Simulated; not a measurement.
Born–Oppenheimer molecular dynamics of CH7AlClFSi (12 atoms, charge 0, multiplicity 1). It starts from a rough guess of a transition structure, not a stationary point.

Computed with UKS PBE0/STO-3G.

```yaml
ensemble: NVE (velocity Verlet)
time_step: 0.5 fs
steps_asked: 150
starting_velocities_drawn_for: 100 K
seed: 677192
```

First frame:

```xyz
12
Properties=species:S:1:pos:R:3
Al -0.653 0.861 0.226
Si 1.131 -1.000 1.067
C -1.150 0.228 -1.582
Cl -1.758 1.639 1.731
H 1.101 0.811 0.590
F 1.148 1.960 0.203
H 1.912 -1.695 0.032
H 1.950 -1.101 2.283
H 0.000 -1.921 1.321
H -2.050 0.665 -2.025
H -1.302 -0.857 -1.567
H -0.327 0.411 -2.279
```

**Question.** How far do the bonds stretch over the last three quarters of this one trajectory? (Pairs bonded in most of those frames.)

**Answer.** 
```tsv
bond	mean (Å)	spread (Å)	shortest	longest
Al1–Si2	2.307	0.174	2.03	2.51
Al1–C3	1.906	0.048	1.87	2.04
Al1–Cl4	2.142	0.155	1.90	2.41
Al1–F6	1.968	0.157	1.71	2.15
Si2–H7	1.451	0.025	1.41	1.49
Si2–H8	1.454	0.022	1.42	1.49
Si2–H9	1.447	0.017	1.41	1.48
C3–H10	1.096	0.008	1.08	1.11
C3–H11	1.097	0.012	1.08	1.12
C3–H12	1.098	0.012	1.08	1.12
H5–F6	0.989	0.033	0.93	1.04
```

Mean temperature of the second half: 1067 K. The conserved energy stayed within 0.22 meV per atom of its start (net change -0.0049 meV per atom), so the integration is sound. The system heated up, since it started high on the potential surface and ran downhill. A run of 0.075 ps of so small a system gives no equilibrium averages. The orbitals stay closed-shell, which can raise the energy where a bond breaks towards radicals; this wasn't checked here. Limits of this set-up: minimal basis.

Time of the run: 12 min on 1 thread of Arm Neoverse V1, with other jobs on the host, peak memory 0.17 GiB.
